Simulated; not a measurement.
`C[Si]1([SiH3])BO1` + `[OH][Ge][SH]` → `C[S][Ge][OH]` + `[SiH3][SiH]1BO1`  (substitution at a C–Si bond)

Program: an electronic-structure code. Geometries: PBE0-D4/def2-TZVP. ΔE: electronic, gas phase. CCSD(T)/CBS adds triple-zeta CCSD(T) − MP2 to the extrapolated MP2 energy (def2 sets, frozen cores). For Ge outer-core shells are correlated without core-valence functions, which leaves a few kJ/mol of doubt a bond. Scalar relativity is left out up to krypton. Each species was taken in one conformer, which may not be the lowest.

```tsv
species	CCSD(T)/CBS(def2) energy (Eh)
`C[Si]1([SiH3])BO1`	-720.41553
`[OH][Ge][SH]`	-2550.31266
`C[S][Ge][OH]`	-2589.56887
`[SiH3][SiH]1BO1`	-681.13719
```

Work out ΔE.

ΔE = (-2589.56887) + (-681.13719) − (-720.41553) − (-2550.31266) = 0.02213 Eh = +58.1 kJ/mol.

Largest T1 diagnostic among the species: 0.017.

Wall-clock times of runs on species here: PBE0-D4/def2-TZVP vibrational analysis (2 runs), 52 s to 1.8 min each. They ran on 2 threads of Arm Neoverse V2 (where recorded). Some shared hosts; development build.
